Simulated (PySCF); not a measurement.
Nuclear quadrupole coupling in `FC(F)(F)[Si@H]1C[C@@H](Cl)C1`

C4H6ClF3Si.
Numbering: `[F:1][C:2]([F:3])([F:4])[Si@H:5]1[CH2:6][C@@H:7]([Cl:8])[CH2:9]1` (hydrogens: H10 on Si5; H11, H12 on C6; H13 on C7; H14, H15 on C9)

Cartesian coordinates in Å at the GFN2-xTB level; atoms count from 1:
```
atom  x, y, z in Å
F1     2.2411   -0.8015    1.1696
C2     2.1919    0.3626    0.4993
F3     3.1569    0.3022   -0.4384
F4     2.5768    1.3178    1.3674
Si5    0.4452    0.7425   -0.2744
C6    -0.4266   -0.7162   -1.1405
C7    -1.6774   -0.4420   -0.2918
Cl8   -2.5002   -1.9163    0.2711
C9    -1.0628    0.3954    0.8398
H10    0.5853    2.0288   -0.9504
H11   -0.6010   -0.6916   -2.2118
H12    0.0051   -1.6859   -0.8937
H13   -2.4186    0.1285   -0.8504
H14   -1.6907    1.2126    1.1805
H15   -0.8293   -0.2289    1.7017
```

Field gradients from the PBE0/pcSseg-1 density (PySCF, non-relativistic), principal values in atomic units, ordered |Vxx| ≤ |Vyy| ≤ |Vzz|:

| atom | Vxx | Vyy | Vzz |
| --- | --- | --- | --- |
| Cl8 | -1.8855 | -1.9270 | 3.8125 |

Q: Find the asymmetry η = (Vxx − Vyy)/Vzz and the couplings χ = eQV/h (234.96 MHz × Q in barn × V in au), with Q(35Cl) = −0.0817 b.

A: 
| atom | environment | nucleus | η | χzz (MHz) | χxx (MHz) | χyy (MHz) |
| --- | --- | --- | --- | --- | --- | --- |
| Cl8 | alkyl chlorine | 35Cl | 0.01 | -73.19 | 36.19 | 36.99 |

The gradient is axial or nearly so (η below 0.05) at Cl8. 

Q: What is Vzz at Cl8 in SI units (1 au = 9.71736 × 10²¹ V/m²)?

A: 3.8125 au = 37.047 × 10²¹ V/m².

Q: And the gradient at the other heavy atoms, for which no coupling is worked out here?

A: 
| atom | environment | Vzz (au) | η |
| --- | --- | --- | --- |
| F1 | fluorine of a CF3 group | 2.826 | 0.03 |
| C2 | CF3 carbon | -0.523 | 0.01 |
| F3 | fluorine of a CF3 group | 2.825 | 0.03 |
| F4 | fluorine of a CF3 group | 2.825 | 0.03 |
| Si5 | SiH silicon | -0.361 | 0.36 |
| C6 | sp3 carbon bound to silicon | 0.121 | 0.09 |
| C7 | sp3 C–Cl carbon | 0.444 | 0.14 |
| C9 | sp3 carbon bound to silicon | 0.121 | 0.09 |

Q: What couplings would deuterons (Q(2H) = 0.00286 b) have in place of the hydrogens, at this geometry?

A: 
| atom | bonded to | bond length (Å) | Vzz (au) | η | χzz (kHz) |
| --- | --- | --- | --- | --- | --- |
| H10 | Si5 | 1.460 | 0.1618 | 0.03 | 109 |
| H11 | C6 | 1.086 | 0.3229 | 0.04 | 217 |
| H12 | C6 | 1.090 | 0.3114 | 0.04 | 209 |
| H13 | C7 | 1.089 | 0.2998 | 0.06 | 201 |
| H14 | C9 | 1.085 | 0.3233 | 0.04 | 217 |
| H15 | C9 | 1.090 | 0.3118 | 0.04 | 209 |

The structure is a single GFN2-xTB conformer in the gas phase; no vibrational or solvent corrections. GFN2-xTB bond lengths can be off by several hundredths of an ångström, more for odd bonds, and the gradients follow them. The basis is small and wasn't made for field gradients, so the couplings can be 20 % off.

These values come from a run that also computed NMR shieldings. The run took 73 s (with the writing of density and orbital grids) on one thread of an Arm Neoverse N1, shared host with 64 logical CPUs at a one-minute load of 60, and the process peaked at 0.86 GiB of memory.
